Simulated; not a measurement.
Cs13+, configuration [Kr] 4d6. Method: Dirac Kohn-Sham, OLYP, spin-unpolarised, spherical densities, point nucleus; open shells fill j = l - 1/2 first; computed with a radial shooting solver on a logarithmic mesh with Libxc functionals.

Radial electron density D(r) = 4 pi r^2 rho(r):

| r (bohr) | D(r) (e/bohr) |
|---|---|
| 0.001703 | 5.580 |
| 0.0022 | 8.443 |
| 0.00282 | 12.42 |
| 0.003642 | 18.13 |
| 0.004668 | 25.51 |
| 0.005981 | 34.79 |
| 0.007726 | 45.94 |
| 0.009901 | 57.13 |
| 0.01269 | 66.72 |
| 0.01639 | 72.40 |
| 0.021 | 72.19 |
| 0.02691 | 67.59 |
| 0.03477 | 63.71 |
| 0.04455 | 67.55 |
| 0.05755 | 80.56 |
| 0.07375 | 92.11 |
| 0.0945 | 89.44 |
| 0.1221 | 73.78 |
| 0.1564 | 66.65 |
| 0.2005 | 75.42 |
| 0.259 | 75.77 |
| 0.3318 | 51.55 |
| 0.4252 | 28.43 |
| 0.5493 | 26.27 |
| 0.7039 | 26.06 |
| 0.9093 | 14.67 |
| 1.165 | 4.268 |
| 1.493 | 0.6155 |
| 1.929 | 0.03540 |
| 2.472 | 0.0007074 |

D(r) has 4 maxima, at r = 0.0183, 0.0805, 0.232, 0.629 bohr, and minima at 0.0356, 0.152, 0.491 bohr, inside which lie 2.02, 11.17, 29.12 electrons.

Cost: the run behind this needed 0.1 s (wall time) on one thread (processor not recorded).
